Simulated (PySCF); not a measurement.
Computed data sheet: CF3CH(OH)Ph, `O[C@@H](c1ccccc1)C(F)(F)F`

Compound: CF3CH(OH)Ph, C₈H₇F₃O.
Cartesian coordinates in Å at the PBE0-D3(BJ)/def2-SVP level; atoms count from 1:
```
atom  x, y, z in Å
O1    -1.7775   -0.2320   -1.7223
C2    -1.3488   -0.6684   -0.4702
C3     0.0675   -0.2228   -0.2191
C4     0.5622    0.9211   -0.8483
C5     1.8583    1.3566   -0.5820
C6     2.6631    0.6579    0.3168
C7     2.1704   -0.4835    0.9480
C8     0.8770   -0.9234    0.6780
C9    -2.2916   -0.1239    0.6035
F10   -2.0186   -0.6375    1.8012
F11   -2.2507    1.1995    0.6960
F12   -3.5573   -0.4648    0.2934
H13   -2.7126   -0.4482   -1.8139
H14   -1.4049   -1.7708   -0.3708
H15   -0.0771    1.4553   -1.5525
H16    2.2427    2.2498   -1.0803
H17    3.6793    1.0017    0.5239
H18    2.7977   -1.0379    1.6498
H19    0.4920   -1.8200    1.1706
```

Among its groups: benzene ring, alcohol, CF3 group and C–F bond.

From PBE0-D3(BJ)/def2-SVP geometry optimisation, gas phase (PySCF):

```
Point group                  : C1
Rotational constants A, B, C : 1.894, 0.629, 0.567 GHz
```

From B3LYP/def2-SVPD ground state and vertical TDDFT (core frozen in the response) (PySCF):

```
Dipole moment                                                     : 1.30 D
HOMO energy                                                       : -7.24 eV
LUMO energy                                                       : -0.82 eV
HOMO–LUMO gap                                                     : 6.42 eV
Lowest singlet excitation                                         : 5.33 eV (232 nm, f = 0.001)
Strongest line among the 10 lowest singlet transitions            : S6 at 6.83 eV (182 nm, f = 0.388)
Lowest triplet excitation (Tamm–Dancoff)                          : 4.11 eV
Static isotropic polarisability                                   : 98.4 au
Electronic spatial extent ⟨r²⟩ about the centre of nuclear charge : 1996 bohr²
```

From PBE0/pcSseg-1 ground state and GIAO shieldings, non-relativistic (PySCF):

```
Lowest Hirshfeld atomic charge                              : -0.20 e on O1
Highest Hirshfeld atomic charge                             : +0.25 e on C9
13C chemical shifts (computed TMS as zero) by class         : 137.9 (C3), 135.0 (C6), 133.6 (C5/C7), 133.6 (C4/C8), 129.8 (C9), 75.2 (C2) ppm
1H chemical shifts (computed TMS as zero) by class          : 7.77 (H15/H19), 7.57 (H16/H18), 7.55 (H17), 4.76 (H14), 1.50 (H13) ppm
Isotropic shieldings of nuclei other than C and H, by class : 304 (O1), 273 (F10/F11/F12) ppm
Mayer bond orders between heavy atoms                       : O1–C2 0.99, C2–C3 1.02, C3–C4 1.41, C4–C5 1.43, C5–C6 1.43, C6–C7 1.43, C7–C8 1.44, C2–C9 0.94, C9–F10 1.01, C9–F11 1.03, C9–F12 0.97, C8–C3 1.38
```

From B3LYP/pcJ-1 indirect spin-spin coupling, non-relativistic, gas phase; spin–dipole term left out for some pairs (PySCF):

```
Largest of the computed one-bond spin–spin couplings (means over like bonds) : 19F–13C -347.2 (F10–C9 and 2 like it), 13C–1H +168.7 (C4–H15 and 1 like it), 13C–1H +167.6 (C5–H16 and 1 like it), 13C–1H +167.0 (C6–H17), 13C–1H +149.6 (C2–H14), 17O–1H -75.2 (O1–H13) Hz
```

Monoisotopic mass from the formula: 176.0449 u.

The largest Löwdin shares of the HOMO are 0.23 on C6, 0.23 on C3, 0.12 on C7 and 0.11 on C4. The rotational constants make it an asymmetric top with κ = (2B − A − C)/(A − C) = -0.91, nearer the prolate limit (−1). The polarisability is 14.58 Å³ as a volume (1 au = 0.148185 Å³), or 1.09 au for each of the 90 electrons. The largest Löwdin shares of the LUMO are 0.21 on C6, 0.20 on C3, 0.12 on C8 and 0.12 on C5. With B = h/(8π²I), that is 505.379 GHz u Å² over I, the principal moments of inertia are 266.8, 803.8 and 890.6 u Å² (most abundant isotopes).

 NMR classes are plain means over equivalent atoms (diastereotopic ones count apart unless rotation or inversion swaps them), as if these changed places fast; in this geometry the members of some classes differ.

One conformer stands for the species.

Wall times with 19 atoms in the input: PBE0/pcSseg-1 NMR shielding, 28 s; TDDFT B3LYP/def2-SVPD, 65 s; B3LYP/pcJ-1 indirect spin-spin coupling, 93 s; PBE0-D3(BJ)/def2-SVP geometry optimisation, 2.2 min. They ran on 2 threads of Intel Xeon Platinum 8375C. Each time covers all that its run computed. The hosts were shared, so the times are rough.
